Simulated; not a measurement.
A set of 12 reactions (group exchange), with CCSD(T)/CBS values in kJ/mol:

```tsv
reaction	ΔE
`B[SiH2]OBF` + SiH₄ → `FBO[SiH2][SiH3]` + BH₃	-14.4
`NC(=O)C=O` + `[SnH4]` → `N[C](=O)[SnH3]` + `C=O`	24.2
`CB(Cl)[SiH2]O` + GeH₄ → `C[B](Cl)[GeH3]` + `O[SiH3]`	-16.0
`CBP` + `CSP` → `PBSP` + `CC`	-88.4
`F[Si](F)(F)[GeH3]` + CH₄ → `C[Si](F)(F)[GeH3]` + H–F	149.5
`CB[SiH2]BC` + `[AlH3]` → `C[BH][AlH2]` + `CB[SiH3]`	20.9
`C[O][GeH2][C]#N` + CH₄ → `[CH3][GeH2][C]#N` + CH₃OH	29.0
`[AlH2][NH][SiH2]Cl` + `C=O` → `O=C[SiH2]Cl` + `[NH2][AlH2]`	90.4
`[SiH3][Zn][Cl]` + `O[SiH3]` → `O[SiH2][Zn][SiH3]` + HCl	150.9
`C=C([SeH])CN` + `C[BH][AlH2]` → `[AlH2][BH]C[SeH]` + `C=CCN`	-3.2
`S[SiH2][SiH2][GeH3]` + `C[SiH](F)F` → `C[Si](F)(F)[GeH3]` + `[SiH3][SiH2]S`	22.4
`[AlH2][AlH][SeH]` + `N[SiH3]` → `N[SiH2][AlH][SeH]` + `[AlH3]`	14.0
```

Program: an electronic-structure code. Geometries: PBE0-D4/def2-TZVP. ΔE: electronic, gas phase. CCSD(T)/CBS adds triple-zeta CCSD(T) − MP2 to the extrapolated MP2 energy (def2 sets, frozen cores). This one scheme is used for every species. DFT in def2-TZVPP. B3LYP here is the variant with VWN-RPA as its local correlation; programs differ in this. def2 core potentials past Kr. For Ge, Se, Sn outer-core shells are correlated without core-valence functions, which leaves a few kJ/mol of doubt a bond. Scalar relativity is left out up to krypton. Each species was taken in one conformer, which may not be the lowest. Close contacts that the SMILES don't draw, and that count in the energies: Se···Al 2.75 Å in `[AlH2][BH]C[SeH]`.

Q: Give the mean, mean absolute and largest difference (level minus CCSD(T)/CBS, kJ/mol) for: PBE-D4, B3LYP-D4, ωB97X-V, ωB97M-V, B2PLYP, PBE, r2SCAN, B3LYP, MP2/def2-TZVPP, CCSD/def2-TZVPP, HF/def2-QZVPP, SCS-MP2/def2-QZVPP, MP2/CBS(def2), CCSD/CBS(def2). (Best estimate.)

A: Computed: 
```
             level  mean  mean absolute  largest
            PBE-D4  -3.6            6.6    -25.3
          B3LYP-D4   0.6            4.2      8.9
           ωB97X-V   1.3            3.5     10.7
           ωB97M-V   0.5            3.1      8.8
            B2PLYP   2.1            3.4      9.4
               PBE  -3.1            6.1    -23.6
            r2SCAN   1.4            4.4      9.2
             B3LYP   1.4            5.6     10.9
    MP2/def2-TZVPP   1.8            3.5      7.8
   CCSD/def2-TZVPP   1.6            2.6      7.7
     HF/def2-QZVPP   9.1           11.4     31.0
SCS-MP2/def2-QZVPP   2.5            3.1      8.9
     MP2/CBS(def2)   1.0            3.2      8.1
    CCSD/CBS(def2)   0.9            1.6      3.6
```

The largest T1 diagnostic in the set is 0.016, for `NC(=O)C=O` (customary mark 0.02).

CCSD(T)/CBS is a level of theory with its own doubt, and the functionals carry their triple-zeta basis error, so these figures describe this set and don't rank the functionals.

Wall-clock times of runs on species here (2 to 15 atoms): PBE-D4/def2-TZVPP single point (42 runs), 0.2 to 4 s each on 2 to 4 threads; B3LYP-D4/def2-TZVPP single point (42 runs), 0.25 to 8.5 s each on 2 to 4 threads; CCSD(T)/def2-QZVPP single point (13 runs), 0.75 s to 4.8 min each on 2 to 4 threads, plus one NVIDIA H100 GPU for one of the runs; wB97M-V/def2-TZVPP single point (42 runs), 0.55 to 18 s each on 2 to 4 threads; MP2/def2-QZVPP single point (27 runs), 4.3 to 48 s each on 2 to 4 threads, plus one NVIDIA H100 GPU for one of the runs; PBE0-D4/def2-TZVP vibrational analysis (32 runs), 1.2 s to 4.5 min each on 2 to 4 threads. They ran on various AMD EPYC, Arm Neoverse and Intel Xeon processors (where recorded). Some hosts and some GPUs were shared, and the program was a development build.
